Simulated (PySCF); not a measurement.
Order these species by their calculated properties.

Each SMILES stands for a single optimised conformer of the isolated species, non-relativistic unless stated. Electronic properties by PySCF.

Dipoles, sizes and rotational constants follow the conformer. The torsions of the flexible species, by atom-mapped SMILES:
- `[O:1]=[C:2]([F:3])[c:4]1[cH:5][cH:6][cH:7][cH:8][cH:9]1`: O1–C2–C4–C5 180°
- `[CH3:1][O:2][CH2:3][C@:4]([CH3:5])([F:6])[C:7](=[O:8])[Cl:9]`: C1–O2–C3–C4 -179°, O2–C3–C4–C5 -166°, C3–C4–C7–O8 -71°
- `[CH3:1][CH2:2][P@:3]([CH3:4])(=[O:5])[C:6]([F:7])([F:8])[F:9]`: C1–C2–P3–C4 76°, C2–P3–C6–F7 -56°
- `[CH3:1][P@@:2](=[O:3])([c:4]1[cH:5][cH:6][s:7][cH:8]1)[C:9]([F:10])([F:11])[F:12]`: C1–P2–C4–C5 52°, C1–P2–C9–F10 -175°
- `[CH3:1][SiH2:2][c:3]1[cH:4][cH:5][c:6]([C:7](=[O:8])[OH:9])[o:10]1`: C1–Si2–C3–C4 -44°, C5–C6–C7–O8 -1°, H–O9–C7–C6 180°
- `[CH2:1]=[CH:2][S:3][CH3:4]`: C1–C2–S3–C4 -1°
- `[CH3:1][O:2][C@H:3]([CH3:4])[O:5][C:6]([CH3:7])=[O:8]`: C1–O2–C3–C4 -171°, O2–C3–O5–C6 -104°, C3–O5–C6–C7 180°
- `[CH3:1][S:2][Si:3]1([CH3:4])[SiH2:5][SiH2:6][SiH2:7]1`: C1–S2–Si3–C4 178°

The conformers of `CC(C)(C)[SiH]1SCCS1` and `CO[C@@H]1OC[C@H](C)O1` aren't listed.

Question: Rank by HOMO energy, highest first (PBE0/pcSseg-1 at GFN2-xTB geometries).
A. `O=C(F)c1ccccc1`
B. `C(F)(F)([P@](=O)(C)CC)F`
C. `CO[C@@H]1OC[C@H](C)O1`
D. `C[P@@](=O)(C1=CSC=C1)C(F)(F)F`
E. `CC(C)(C)[SiH]1SCCS1`
F. `COC[C@](C)(F)C(=O)Cl`

Answer: E (-6.88 eV), C (-7.56 eV), D (-7.67 eV), F (-7.97 eV), A (-8.08 eV), B (-8.23 eV).

Question: Rank by dipole moment, lowest first (PBE0/pcSseg-1 at GFN2-xTB geometries).
A. `CS[Si]1(C)[SiH2][SiH2][SiH2]1`
B. `COC[C@](C)(F)C(=O)Cl`
C. `CO[C@H](C)OC(C)=O`
D. `C=CSC`
E. `C[C@@H]1SC1`
F. `C[P@@](=O)(C1=CSC=C1)C(F)(F)F`
G. `C[SiH2]c1ccc(C(=O)O)o1`

Answer: A (0.73 D), C (1.01 D), D (1.25 D), E (2.13 D), G (2.58 D), B (3.60 D), F (4.45 D).

Question: Give the two extremes of that set in atomic units.

Answer: `CS[Si]1(C)[SiH2][SiH2][SiH2]1`: 0.29 au; `C[P@@](=O)(c1ccsc1)C(F)(F)F`: 1.75 au.

Question: Rank by HOMO–LUMO gap, highest first (PBE0/pcSseg-1 at GFN2-xTB geometries).
A. `C[P@@](=O)(C1=CSC=C1)C(F)(F)F`
B. `CC[P@](C)(=O)C(F)(F)F`
C. `C[SiH2]c1ccc(C(=O)O)o1`
D. `C=CSC`
E. `CO[C@H](C)OC(C)=O`
F. `O=C(F)c1ccccc1`

Answer: B (8.89 eV), E (8.06 eV), D (6.60 eV), A (6.47 eV), F (6.07 eV), C (5.64 eV).

Question: Give the two extremes of that set in kcal/mol.

Answer: `C[SiH2]c1ccc(C(=O)O)o1`: 130 kcal/mol; `CC[P@](C)(=O)C(F)(F)F`: 205 kcal/mol.

Question: Rank by smallest rotational constant, highest first (GFN2-xTB).
A. `CO[C@H](C)OC(C)=O`
B. `C[C@H]1CS1`
C. `C[P@@](=O)(c1ccsc1)C(F)(F)F`
D. `C[SiH2]c1ccc(C(=O)O)o1`
E. `O=C(F)C1=CC=CC=C1`

Answer: B (3.999 GHz), A (1.195 GHz), E (0.929 GHz), D (0.493 GHz), C (0.440 GHz).

Question: Give the two extremes of that set in cm⁻¹.

Answer: `C[P@@](=O)(c1ccsc1)C(F)(F)F`: 0.0147 cm⁻¹; `C[C@H]1CS1`: 0.1334 cm⁻¹.

Cost: 11 timed runs behind this (PBE0/pcSseg-1 NMR shielding; inputs of 10 to 23 atoms) took 4.4 s to 2 min of wall time each (median 62 s), on one thread of various AMD EPYC, Arm Neoverse and Intel Xeon processors (where recorded). Some hosts were shared, so the times are rough.
